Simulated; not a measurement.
Results of a calculation; reference values are marked as such.
Bk68+, 29 electrons, occupied as [Ar] 3d10 4s1. Code: a radial shooting solver on a logarithmic mesh with Libxc functionals. Model: Dirac Kohn-Sham, exchange-only PBE, spin-unpolarised, spherical densities, finite nucleus; Fermi nuclear charge, rms radius 5.82 fm (estimated from 0.836 A^(1/3) + 0.57 fm).

Unscreened Slater integrals over Kohn-Sham orbitals (hartree). Large and small components are both included. Empty in this configuration: 4p1/2.

\begin{tabular}{lr}
integral & value \\ \hline
F0(4s1/2,4s1/2) & 3.4190 \\
F0(4s1/2,3d5/2) & 4.2416 \\
G2(4s1/2,3d5/2) & 0.43007 \\
F0(4s1/2,3d3/2) & 4.2784 \\
G2(4s1/2,3d3/2) & 0.41999 \\
F0(4s1/2,3p3/2) & 4.1549 \\
G1(4s1/2,3p3/2) & 0.45249 \\
F0(4s1/2,4p1/2) & 3.4591 \\
G1(4s1/2,4p1/2) & 2.2567 \\
F0(3d5/2,3d5/2) & 7.1093 \\
F2(3d5/2,3d5/2) & 3.6665 \\
F4(3d5/2,3d5/2) & 2.3696 \\
F0(3d5/2,3d3/2) & 7.2556 \\
F2(3d5/2,3d3/2) & 3.7085 \\
G2(3d5/2,3d3/2) & 3.5809 \\
G4(3d5/2,3d3/2) & 2.3124 \\
F0(3d5/2,3p3/2) & 6.6042 \\
F2(3d5/2,3p3/2) & 3.1459 \\
G1(3d5/2,3p3/2) & 3.2954 \\
G3(3d5/2,3p3/2) & 2.2153 \\
F0(3d5/2,4p1/2) & 4.3416 \\
G3(3d5/2,4p1/2) & 0.45567 \\
F0(3d3/2,3d3/2) & 7.4155 \\
F2(3d3/2,3d3/2) & 3.7665 \\
F0(3d3/2,3p3/2) & 6.7203 \\
F2(3d3/2,3p3/2) & 3.1266 \\
G1(3d3/2,3p3/2) & 3.1822 \\
G3(3d3/2,3p3/2) & 2.1379 \\
F0(3d3/2,4p1/2) & 4.3830 \\
G1(3d3/2,4p1/2) & 0.44621 \\
F0(3p3/2,3p3/2) & 6.3185 \\
F2(3p3/2,3p3/2) & 3.1202 \\
F0(3p3/2,4p1/2) & 4.2502 \\
G2(3p3/2,4p1/2) & 0.48091 \\
F0(4p1/2,4p1/2) & 3.5053 \\
\end{tabular}

Run time: the calculation behind this took 0.08 s (wall time) on one thread (processor not recorded).
